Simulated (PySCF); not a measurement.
Structure problem from calculated spectra and properties.

Formula: C7H15OPSi.

* 13C NMR: chemical shifts (computed TMS as zero) by class: 182.2 (1 C), 101.0 (1 C), 57.5 (1 C), 31.6 (1 C), 26.7 (1 C), 22.7 (1 C), 12.8 (1 C) ppm [GIAO B3LYP/pcSseg-1]
* Rotational structure: rotational constants A, B, C: 1.274, 0.705, 0.523 GHz [PBE0-D3(BJ)/def2-SVP]
* Dipole: 4.13 D [B3LYP/pcSseg-1]
* 1H NMR: chemical shifts (computed TMS as zero) by class: 4.04 (3 H), 3.71 (3 H), 2.60 (2 H), 1.60 (2 H), 1.15 (2 H), 1.06 (3 H) ppm [GIAO B3LYP/pcSseg-1]
* NMR, other nuclei: isotropic shieldings of nuclei other than C and H, by class: 200 (1 O), 424 (1 Si), 285 (1 P) ppm [GIAO B3LYP/pcSseg-1]

The electronic properties come from PySCF, for the isolated species, density fitting. Levels stand in brackets. Isolated species at its PBE0-D3(BJ)/def2-SVP geometry (one conformer only). Each NMR value is the plain mean over a class of atoms that symmetry, rotation or inversion makes alike.

Task: What is the compound? Reason from the data.

Result: Numbering: `[CH3:1][CH2:2][P:3]1[CH2:4][CH2:5][C:6]([O:7][CH3:8])=[C:9]1[SiH3:10]`. 7 carbons fall into 7 classes; from least to most shielded: vinylic carbon bearing oxygen [C6] (182.2 ppm), fully substituted alkene carbon [C9] (101.0 ppm), methoxy carbon [C8] (57.5 ppm), allylic carbon [C5] (31.6 ppm), chain sp3 carbon bound to phosphorus [C2] (26.7 ppm), ring sp3 carbon bound to phosphorus [C4] (22.7 ppm), methyl carbon [C1] (12.8 ppm). Hydrogen classes from least to most shielded: 3 H on an SiH3 silicon, Si10 (4.04 ppm), 3 H on a methoxy carbon, C8 (3.71 ppm), 2 H on an allylic carbon, C5 (2.60 ppm), 2 H on an sp3 carbon bound to phosphorus, C4 (1.60 ppm), 2 H on an sp3 carbon bound to phosphorus, C2 (1.15 ppm), 3 H on a methyl carbon, C1 (1.06 ppm, a mean of values up to 0.5 ppm apart in this geometry). The other shieldings belong to: 200 ppm, ether oxygen [O7]; 424 ppm, SiH3 silicon [Si10]; 285 ppm, phosphine phosphorus [P3]. The optimised geometry has point group C1 and is an asymmetric top. Structure: `CCP1CCC(OC)=C1[SiH3]`. Computed isomers that give other values at the same levels: `COC1=C([SiH3])P1C(C)(C)C` (smallest rotational constant: 0.547 GHz; this holds for the one conformer computed). The assignments are read from this structure; whether some other isomer fits the data as well wasn't checked.

Wall times with 25 atoms in the input: B3LYP/pcSseg-1 NMR shielding, 65 s; PBE0-D3(BJ)/def2-SVP geometry optimisation (2 runs), 5.4 to 11 min each. They ran on one thread of Arm Neoverse N1 or Arm Neoverse V1. The times give a sense of scale, and aren't a controlled comparison. The hosts were shared, so the times are rough.
